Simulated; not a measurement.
U III, configuration [Rn] 5f3 6f1 (not the ground configuration).

All-electron calculation, scalar-relativistic Kohn-Sham, PBE, spin-polarised, spherical densities, finite nucleus; open shells are filled with parallel spins first (spin-orbit coupling, left out, can overturn this in heavy ions); Fermi nuclear charge, rms radius 5.8571 fm. Program: a radial shooting solver on a logarithmic mesh with Libxc functionals.

Energy parts (hartree):
part                       energy
total                 -27960.3754
kinetic                32835.7045
electron-nucleus      -70677.3437
Hartree                10352.4458
exchange-correlation    -471.1820

Orbitals (lengths in bohr, moments of r in powers of bohr; <r^-3> diverges for s and p1/2; r(max) is where P^2 peaks; r(90%) holds 90 % of the orbital's charge):
| orbital | occ. | eigenvalue (hartree) | r(max) | <r^-3> | r(90%) | <r> |
|---|---|---|---|---|---|---|
| 1s down | 1 | -4260.614 | 0.008131 | - | 0.0253 | 0.01366 |
| 1s up | 1 | -4260.614 | 0.008131 | - | 0.0253 | 0.01366 |
| 2s up | 1 | -797.2640 | 0.04832 | - | 0.0896 | 0.05733 |
| 2s down | 1 | -797.2639 | 0.04832 | - | 0.0896 | 0.05733 |
| 2p up | 3 | -662.9988 | 0.04127 | 47490 | 0.0874 | 0.05340 |
| 2p down | 3 | -662.9987 | 0.04127 | 47490 | 0.0874 | 0.05340 |
| 3s up | 1 | -201.7963 | 0.1367 | - | 0.217 | 0.1479 |
| 3s down | 1 | -201.7865 | 0.1367 | - | 0.217 | 0.1479 |
| 3p up | 3 | -164.4975 | 0.1395 | 11520 | 0.228 | 0.1521 |
| 3p down | 3 | -164.4873 | 0.1395 | 11520 | 0.228 | 0.1521 |
| 3d up | 5 | -132.0076 | 0.1140 | 1281 | 0.214 | 0.1383 |
| 3d down | 5 | -131.9998 | 0.1140 | 1281 | 0.214 | 0.1383 |
| 4s up | 1 | -51.90096 | 0.3045 | - | 0.458 | 0.3203 |
| 4s down | 1 | -51.89452 | 0.3045 | - | 0.458 | 0.3203 |
| 4p up | 3 | -39.70772 | 0.3254 | 3027 | 0.498 | 0.3449 |
| 4p down | 3 | -39.70242 | 0.3254 | 3027 | 0.498 | 0.3449 |
| 4d up | 5 | -27.39490 | 0.3285 | 306.7 | 0.529 | 0.3580 |
| 4d down | 5 | -27.38915 | 0.3285 | 306.6 | 0.529 | 0.3580 |
| 4f up | 7 | -14.34538 | 0.2855 | 68.45 | 0.550 | 0.3546 |
| 4f down | 7 | -14.33602 | 0.2855 | 68.44 | 0.549 | 0.3546 |
| 5s up | 1 | -12.03859 | 0.6336 | - | 0.942 | 0.6679 |
| 5s down | 1 | -12.00562 | 0.6331 | - | 0.941 | 0.6669 |
| 5p up | 3 | -8.27693 | 0.7041 | 712.1 | 1.07 | 0.7520 |
| 5p down | 3 | -8.23201 | 0.7032 | 716.2 | 1.07 | 0.7506 |
| 5d up | 5 | -4.30619 | 0.7972 | 58.54 | 1.29 | 0.8844 |
| 5d down | 5 | -4.24799 | 0.7954 | 59.02 | 1.28 | 0.8823 |
| 6s up | 1 | -2.42793 | 1.349 | - | 2.07 | 1.464 |
| 6s down | 1 | -2.36322 | 1.351 | - | 2.08 | 1.470 |
| 6p up | 3 | -1.51036 | 1.604 | 119.6 | 2.55 | 1.779 |
| 6p down | 3 | -1.45806 | 1.611 | 116.5 | 2.57 | 1.793 |
| 5f up | 3 | -0.78643 | 1.060 | 5.700 | 2.25 | 1.409 |
| 5f down | 0 | -0.72349 | 1.058 | 5.623 | 2.30 | 1.430 |
| 6f up | 1 | -0.23333 | 5.493 | 0.2263 | 8.53 | 5.959 |

The highest occupied level is 6f up at -6.349 eV. The configuration is held as typed, so some empty levels lie below it. The density falls to 0.001 e/bohr^3 at r = 4.02 bohr.

Cost: the calculation behind this took 0.39 s (wall time) on one thread (processor not recorded).
